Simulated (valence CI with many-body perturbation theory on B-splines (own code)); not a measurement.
## E1 line list for Rf88+

Computed by relativistic CI+MBPT: six valence electrons over a frozen Dirac-Fock core [Ne], a basis of 9 s, 9 p, 8 d, 6 f, 3 g, 1 h functions for each j, with the one-electron correlation potential Σ1, the two-electron term Σ2, the three-electron term Σ3, Breit, model QED; selected CI, second order for the rest, scaled by the run's own slope (own B-spline code, finite nucleus).

No measured spectrum was set against this ion. As an estimate, large intervals hold to a few tenths of a per cent, small ones and those within an open d or f shell to about a per cent. Among the levels kept, up to 1400 cm⁻¹ of a level comes from second order outside the variational space, and about a tenth of that is noise between levels of different J, which matters for small intervals.

Lines 51 to 100 of 185 in falling wavelength, among levels below 2737.5 eV, chosen from the strongest by gf and those to the six lowest levels. Wavelengths and rates use the calculated energies. Electric multipoles are in the length gauge with retardation, E1 and E2 with the static RPA response of the core. Weak lines are less certain than strong ones. Lines between different terms over intervals too small for the method are left out, as are lines whose strength nearly cancels. The highest levels of a list are the least certain.

Levels are named by their leading jj configuration (3d3/2^4 stands for four electrons in 3d with j = 3/2), which in mixed levels can hold well under half, so a name can repeat and another be missing. Letters in brackets count levels of one name in rising energy.

```tsv
λ vac (Å)	Upper	Lower	A (s⁻¹)	S (a.u.)
35.17	(3s^2 3p1/2^2 3d3/2 3d5/2) J=3	(3s^2 3p1/2^2 3p3/2 3d5/2) J=3	8.69e+09	1.31e-03
35.14	(3s^2 3p1/2 3p3/2^2 3d3/2) J=0	(3s^2 3p1/2 3p3/2^3) J=1	4.09e+10	8.76e-04
35.10	(3s 3p1/2^2 3p3/2^2 3d3/2) J=2 [c]	(3s^2 3p1/2 3p3/2^2 3d3/2) J=3 [b]	1.99e+10	2.13e-03
34.93	(3s 3p1/2^2 3p3/2^2 3d3/2) J=1 [b]	(3s^2 3p1/2 3p3/2^2 3d3/2) J=0	4.02e+10	2.54e-03
34.79	(3s^2 3p1/2 3p3/2 3d3/2^2) J=3 [a]	(3s^2 3p1/2 3p3/2^2 3d3/2) J=4	1.28e+11	1.87e-02
34.70	(3s 3p1/2^2 3p3/2^2 3d3/2) J=1 [b]	(3s^2 3p1/2 3p3/2^2 3d3/2) J=2 [a]	4.07e+10	2.52e-03
34.43	(3s^2 3p1/2^2 3d3/2 3d5/2) J=1	(3s^2 3p1/2^2 3p3/2 3d5/2) J=1	7.76e+09	4.69e-04
34.39	(3s 3p1/2^2 3p3/2^2 3d3/2) J=3	(3s 3p1/2^2 3p3/2^3) J=2	2.71e+10	3.81e-03
34.37	(3s^2 3p1/2 3p3/2 3d3/2^2) J=1	(3s^2 3p1/2 3p3/2^2 3d3/2) J=1 [b]	3.47e+10	2.09e-03
34.30	(3s^2 3p1/2 3p3/2 3d3/2^2) J=2	(3s^2 3p1/2 3p3/2^2 3d3/2) J=2 [a]	7.18e+09	7.15e-04
34.21	(3s 3p1/2^2 3p3/2^2 3d3/2) J=0	(3s^2 3p1/2 3p3/2^2 3d3/2) J=1 [b]	2.23e+11	4.41e-03
33.74	(3s^2 3p1/2^2 3p3/2 3d3/2) J=2	(3s^2 3p1/2^2 3p3/2^2) J=2	2.28e+10	2.16e-03
33.58	(3s^2 3p1/2^2 3d3/2 3d5/2) J=2	(3s^2 3p1/2^2 3p3/2 3d5/2) J=3	1.68e+10	1.57e-03
33.57	(3s^2 3p1/2^2 3d3/2^2) J=2	(3s^2 3p1/2^2 3p3/2 3d3/2) J=1	2.19e+10	2.05e-03
33.55	(3s 3p1/2^2 3p3/2^2 3d3/2) J=1 [b]	(3s^2 3p1/2 3p3/2^2 3d3/2) J=1 [a]	1.74e+10	9.74e-04
33.50	(3s^2 3p1/2^2 3d3/2^2) J=2	(3s^2 3p1/2^2 3p3/2 3d3/2) J=3	1.89e+10	1.75e-03
33.49	(3s 3p1/2^2 3p3/2^2 3d3/2) J=1 [c]	(3s^2 3p1/2 3p3/2^2 3d3/2) J=2 [b]	1.69e+10	9.38e-04
33.38	(3s^2 3p1/2 3p3/2 3d3/2^2) J=1	(3s^2 3p1/2 3p3/2^2 3d3/2) J=0	4.75e+09	2.62e-04
33.12	(3s^2 3p1/2^2 3d3/2 3d5/2) J=4	(3s^2 3p1/2^2 3p3/2 3d5/2) J=3	9.39e+09	1.52e-03
33.07	(3s 3p1/2^2 3p3/2^2 3d3/2) J=2 [b]	(3s^2 3p1/2 3p3/2^2 3d3/2) J=1 [b]	1.14e+10	1.02e-03
32.92	(3s 3p1/2^2 3p3/2^2 3d3/2) J=2 [c]	(3s^2 3p1/2 3p3/2^2 3d3/2) J=2 [b]	9.36e+09	8.24e-04
32.84	(3s 3p1/2^2 3p3/2^2 3d3/2) J=2 [b]	(3s^2 3p1/2 3p3/2^2 3d3/2) J=3 [a]	2.09e+10	1.83e-03
32.76	(3s^2 3p1/2^2 3d3/2 3d5/2) J=3	(3s^2 3p1/2^2 3p3/2 3d5/2) J=2	1.61e+10	1.96e-03
32.58	(3s^2 3p1/2 3p3/2 3d3/2^2) J=4	(3s^2 3p1/2 3p3/2^2 3d3/2) J=4	1.26e+10	1.94e-03
32.55	(3s^2 3p1/2 3p3/2 3d3/2^2) J=3 [b]	(3s^2 3p1/2 3p3/2^2 3d3/2) J=4	1.06e+10	1.26e-03
32.53	(3s^2 3p1/2^2 3p3/2 3d3/2) J=3	(3s^2 3p1/2^2 3p3/2^2) J=2	9.25e+09	1.10e-03
32.48	(3s^2 3p1/2 3p3/2^2 3d3/2) J=2 [b]	(3s^2 3p1/2 3p3/2^3) J=2	1.31e+10	1.11e-03
32.47	(3s^2 3p1/2^2 3p3/2 3d3/2) J=1	(3s^2 3p1/2^2 3p3/2^2) J=2	3.59e+10	1.82e-03
32.31	(3s^2 3p1/2^2 3d3/2^2) J=2	(3s^2 3p1/2^2 3p3/2 3d3/2) J=2	2.67e+10	2.22e-03
31.86	(3s^2 3p1/2 3p3/2 3d3/2^2) J=4	(3s^2 3p1/2 3p3/2^2 3d3/2) J=3 [a]	9.05e+09	1.30e-03
31.81	(3s^2 3p1/2 3p3/2 3d3/2^2) J=2	(3s 3p1/2^2 3p3/2^3) J=2	3.35e+09	2.66e-04
31.53	(3s^2 3p1/2^2 3d3/2 3d5/2) J=3	(3s^2 3p1/2^2 3p3/2 3d5/2) J=4	1.25e+10	1.35e-03
31.00	(3s^2 3p1/2 3p3/2 3d3/2^2) J=3 [b]	(3s^2 3p1/2 3p3/2^2 3d3/2) J=2 [a]	1.16e+10	1.19e-03
30.92	(3s 3p1/2^2 3p3/2^2 3d3/2) J=1 [c]	(3s^2 3p1/2 3p3/2^2 3d3/2) J=1 [b]	1.56e+10	6.82e-04
30.71	(3s^2 3p1/2 3p3/2 3d3/2^2) J=3 [a]	(3s 3p1/2^2 3p3/2^3) J=2	3.41e+09	3.41e-04
30.61	(3s^2 3p1/2^2 3d3/2 3d5/2) J=1	(3s^2 3p1/2^2 3p3/2 3d5/2) J=2	2.91e+10	1.23e-03
30.61	(3s^2 3p1/2 3p3/2^2 3d3/2) J=3 [b]	(3s^2 3p1/2 3p3/2^3) J=2	4.74e+09	4.69e-04
30.24	(3s 3p1/2^2 3p3/2^2 3d3/2) J=2 [c]	(3s^2 3p1/2 3p3/2^2 3d3/2) J=3 [a]	4.20e+10	2.87e-03
30.23	(3s^2 3p1/2^2 3d3/2^2) J=0	(3s^2 3p1/2^2 3p3/2 3d3/2) J=1	9.35e+10	1.28e-03
29.94	(3s 3p1/2^2 3p3/2^2 3d3/2) J=1 [c]	(3s^2 3p1/2 3p3/2^2 3d3/2) J=2 [a]	3.06e+10	1.21e-03
29.87	(3s^2 3p1/2^2 3d3/2 3d5/2) J=4	(3s^2 3p1/2^2 3p3/2 3d5/2) J=4	3.87e+10	4.58e-03
29.78	(3s 3p1/2^2 3p3/2^2 3d3/2) J=2 [b]	(3s 3p1/2^2 3p3/2^3) J=2	7.04e+09	4.59e-04
29.48	(3s 3p1/2^2 3p3/2^2 3d3/2) J=2 [c]	(3s^2 3p1/2 3p3/2^2 3d3/2) J=2 [a]	7.09e+09	4.49e-04
29.34	(3s^2 3p1/2 3p3/2^2 3d3/2) J=2 [c]	(3s^2 3p1/2 3p3/2^3) J=2	6.94e+09	4.33e-04
27.79	(3s^2 3p1/2 3p3/2^2 3d3/2) J=1 [c]	(3s^2 3p1/2 3p3/2^3) J=1	2.23e+10	7.08e-04
27.14	(3s^2 3p1/2 3p3/2^2 3d3/2) J=1 [d]	(3s^2 3p1/2 3p3/2^3) J=2	1.14e+10	3.39e-04
16.56	(3s^2 3p1/2 3p3/2^2 3d5/2) J=1	(3s^2 3p1/2 3p3/2^3) J=2	5.60e+11	3.76e-03
16.30	(3s^2 3p1/2^2 3d5/2^2) J=2	(3s^2 3p1/2^2 3p3/2 3d5/2) J=1	1.06e+12	1.13e-02
16.28	(3s^2 3p1/2 3p3/2^2 3d5/2) J=1	(3s^2 3p1/2 3p3/2^3) J=1	3.24e+11	2.07e-03
16.23	(3s^2 3p1/2^2 3d5/2^2) J=4	(3s^2 3p1/2^2 3p3/2 3d5/2) J=3	2.84e+12	5.40e-02
```

The run behind this needed 7.5 min of wall time on one thread of Intel Xeon at 2.3 GHz. The host was shared with other jobs, which can slow a run.
